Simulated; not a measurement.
Species: H₃SSi, SMILES `[SiH3][S+]` (charge 1, multiplicity 3).

Task: Give a relaxed geometry from B3LYP-D3(BJ)/def2-TZVP.

Result: This is not unique; one that fits is the end point of this relaxation (other conformers can exist; outside a Z-matrix the atoms follow the SMILES, hydrogens last).
Z-matrix (Å, degrees):
```
Si
H 1 1.4766
H 1 1.4766 2 116.39
H 1 1.4766 2 116.39 3 -143.14
S 1 2.2388 2 101.09 4 -108.43
```
